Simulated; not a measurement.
CrFO2 (SMILES [O]=[Cr+](=[O])[F]), charge +1, singlet, geometry from GFN2-xTB (such geometries of metal compounds can be far from the true shape) (the multiplicity is a formal guess).

The program was given this input:
Input:
```yaml
crystal:
  periodic: [false, false, false]
  atoms:
    - {symbol: Cr, position_ang: [0.12142624, 0.18905534, 0.16459684]}
    - {symbol: O, position_ang: [1.30090157, -0.48116846, -0.58007591]}
    - {symbol: O, position_ang: [-0.53573390, -0.80739456, 1.14954741]}
    - {symbol: F, position_ang: [-1.00395235, 0.64124176, -0.94512179]}
basis:
  gaussian:
    orbitals: def2-SVP
hamiltonian:
  xc: b3lyp5
total_charge: 1
accuracy: high
```

### Question
Predict the number of basis functions from B3LYP5/def2-SVP.

### Answer
73

### Question
What total energy does B3LYP5/def2-SVP give?

### Answer
-1293.8764 Eh
